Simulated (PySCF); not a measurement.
C2H22Ge4Si4, SMILES `C[SiH2][GeH2][SiH2][GeH2][SiH2][GeH2][SiH2][GeH2][CH3]` (charge 0, multiplicity 1), M06-2X/def2-TZVP // B3LYP-D3(BJ)/def2-SVP run with PySCF. The calculation was stopped at its time limit.

```python
import json, numpy as np
from pyscf import gto, dft
from fastk import lowrank_exchange
atoms = """
C     -6.810794    -1.554107     0.763588
Si    -5.041922    -0.956997     0.465399
Ge    -4.969804     1.354889    -0.159008
Si    -2.729567     2.121472    -0.523148
Ge    -2.648292     4.414335    -1.213757
Si    -0.396666     5.163061    -1.548067
Ge    -0.285293     7.439872    -2.285477
Si     1.978818     8.192722    -2.507579
Ge     2.108772    10.458405    -3.277279
C      3.975752    11.082040    -3.417553
H     -7.420261    -1.434610    -0.146023
H     -7.285478    -0.975824     1.571833
H     -6.821818    -2.618495     1.048582
H     -4.400677    -1.751263    -0.626316
H     -4.217395    -1.131321     1.699742
H     -5.618460     2.228588     0.942614
H     -5.790376     1.585617    -1.451727
H     -1.939935     1.964961     0.736421
H     -2.081348     1.279011    -1.574170
H     -3.328192     5.301873    -0.144713
H     -3.449207     4.586177    -2.525931
H      0.357335     5.025736    -0.264831
H      0.265636     4.288350    -2.563039
H     -1.032184     8.343461    -1.275970
H     -1.015290     7.574034    -3.642833
H      2.693000     7.290278    -3.462968
H      2.654253     8.068585    -1.178794
H      1.330087    11.370439    -2.299279
H      1.420850    10.563928    -4.659447
H      4.467324    11.030515    -2.434977
H      4.534326    10.451797    -4.124969
H      4.002293    12.122945    -3.772908
"""
def scf(charge, spin, dm0=None):
    mol = gto.M(atom=atoms, basis='def2-tzvp', ecp={}, charge=charge, spin=spin, verbose=4, max_memory=5040)
    mf = dft.KS(mol, xc='m062x').density_fit(auxbasis="def2-universal-jkfit")
    mf.grids.level = 4
    mf.conv_tol = 1e-8
    mf.max_cycle = 60
    mf.kernel(dm0)
    if not mf.converged:
        mf = mf.newton().run(mf.mo_coeff, mf.mo_occ).undo_soscf()
    return mf
mf = scf(0, 0)
lowrank_exchange(mf)  # same exchange matrices as the stock routine, built faster for response steps
e, occ = np.ravel(mf.mo_energy), np.ravel(mf.mo_occ)
ev = 27.211386245988
occupied, empty = np.sort(e[occ > 0]) * ev, np.sort(e[occ == 0]) * ev
print("highest occupied levels (eV):", np.round(occupied[-6:], 3))
print("lowest empty levels (eV):", np.round(empty[:6], 3))
res = dict(converged=bool(mf.converged), energy=mf.e_tot, dispersion=float(mf.get_dispersion()) if mf.do_disp() else 0.0, nlc=bool(mf.do_nlc()), nao=mf.mol.nao, cycles=mf.cycles,
           occupied=occupied[-8:].tolist(), empty=empty[:8].tolist(), dipole=mf.dip_moment().tolist(), s2=float(mf.spin_square()[0]),
           mulliken=mf.mulliken_pop(verbose=3)[1].tolist(), meta_lowdin=mf.mulliken_meta(verbose=3)[1].tolist())
mf.grids = dft.gen_grid.Grids(mf.mol).set(level=2).build()  # coarser grid for the response steps
res["stable_to_uks"] = bool(mf.stability(internal=False, external=True, return_status=True)[3])
for singlet, n in ((True, 6), (False, 3)):
    td = mf.TDA(); td.singlet = singlet; td.nstates = n; td.conv_tol = 1e-4; td.kernel(); td.analyze(verbose=3)
    res["singlets" if singlet else "triplets"] = dict(e=(td.e * ev).tolist(), converged=np.ravel(td.converged).tolist(), f=td.oscillator_strength().tolist() if singlet else None)
dm = mf.make_rdm1()
res["vertical"] = []
for charge, spin in [(1, 1)]:
    ion = scf(charge, spin, np.array([dm / 2, dm / 2]) if dm.ndim == 2 else dm.sum(0))
    res["vertical"].append(dict(charge=charge, spin=spin, energy=ion.e_tot, converged=bool(ion.converged), s2=float(ion.spin_square()[0]), homo=float(np.ravel(ion.mo_energy)[np.ravel(ion.mo_occ) > 0].max() * ev)))
json.dump(res, open("result.json", "w"))
```

The last lines of the output:

```
charge of   27H =      0.01499
charge of   28H =      0.01483
charge of   29H =      0.16245
charge of   30H =      0.16242
charge of   31H =      0.16540
 ** Mulliken atomic charges  **
charge of    0C =     -0.57339
charge of    1Si =      0.41843
charge of    2Ge =      0.08959
charge of    3Si =      0.13268
charge of    4Ge =      0.11752
charge of    5Si =      0.13428
charge of    6Ge =      0.11536
charge of    7Si =      0.10971
charge of    8Ge =      0.37922
charge of    9C =     -0.55058
charge of   10H =      0.12709
charge of   11H =      0.12709
charge of   12H =      0.12822
charge of   13H =     -0.09117
charge of   14H =     -0.09118
charge of   15H =     -0.06374
charge of   16H =     -0.06378
charge of   17H =     -0.06758
charge of   18H =     -0.06783
charge of   19H =     -0.06095
charge of   20H =     -0.06093
charge of   21H =     -0.06721
charge of   22H =     -0.06707
charge of   23H =     -0.06133
charge of   24H =     -0.06108
charge of   25H =     -0.06881
charge of   26H =     -0.06875
charge of   27H =     -0.08363
charge of   28H =     -0.08346
charge of   29H =      0.12371
charge of   30H =      0.12367
charge of   31H =      0.12588
tot grids = 240456
rhf_real2complex: lowest eigs of H = [0.17957405 0.20881309 0.21524643]
<class 'pyscf.df.df_jk.DFRKS'> wavefunction is stable in the real -> complex stability analysis
rhf_external: lowest eigs of H = [0.15493515 0.18010687 0.18263586]
<class 'pyscf.df.df_jk.DFRKS'> wavefunction is stable in the RHF/RKS -> UHF/UKS stability analysis

******** <class 'pyscf.tdscf.rks.TDA'> for <class 'pyscf.df.df_jk.DFRKS'> ********
nstates = 6 singlet
deg_eia_thresh = 1.000e-03
wfnsym = None
conv_tol = 0.0001
eigh lindep = 1e-12
eigh level_shift = 0
eigh max_cycle = 100

Excitation energies (eV)
[5.25939089 6.13006134 6.15678386 6.22739552 6.24408327 6.3589503 ]

** Singlet excitation energies and oscillator strengths **
Excited State   1:      5.25939 eV    235.74 nm  f=3.1200
Excited State   2:      6.13006 eV    202.26 nm  f=0.0077
Excited State   3:      6.15678 eV    201.38 nm  f=0.0004
Excited State   4:      6.22740 eV    199.09 nm  f=0.0137
Excited State   5:      6.24408 eV    198.56 nm  f=0.0008
Excited State   6:      6.35895 eV    194.98 nm  f=0.0010

******** <class 'pyscf.tdscf.rks.TDA'> for <class 'pyscf.df.df_jk.DFRKS'> ********
nstates = 3 triplet
deg_eia_thresh = 1.000e-03
wfnsym = None
conv_tol = 0.0001
eigh lindep = 1e-12
eigh level_shift = 0
eigh max_cycle = 100
```
